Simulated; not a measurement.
Exchange energies: the exact (Fock) value of the Kohn-Sham orbitals and density-functional approximations, in hartree. Species: Al2+ [Ne] 3s1; Cm+ [Rn] 5f7 7s2. Calculated with a radial shooting solver on a logarithmic mesh with Libxc functionals: non-relativistic Kohn-Sham, exchange-only PBE, spin-polarised, spherical densities, point nucleus. Every spin shell is full or empty, so the densities are truly spherical. Functionals are evaluated on that one density, not self-consistently.

functional	Al2+	Cm+
exact	-17.6409	-462.135
LDA	-16.143	-445.95
B88	-17.653	-462.40
revPBE	-17.641	-460.94
RPBE	-17.669	-461.08
PW91	-17.624	-462.33
PW86	-17.757	-460.08
OPTX	-17.647	-471.85
B86b	-17.669	-462.08
revTPSS	-17.593	-458.02
SCAN	-17.700	-462.16
r2SCAN	-17.661	-461.08
MS2	-17.684	-459.02
TASK	-17.155	-454.23

Time and hardware: of two timed runs behind this, the shorter took 0.1 s of wall time and the longer 0.29 s, on one thread (processor not recorded).
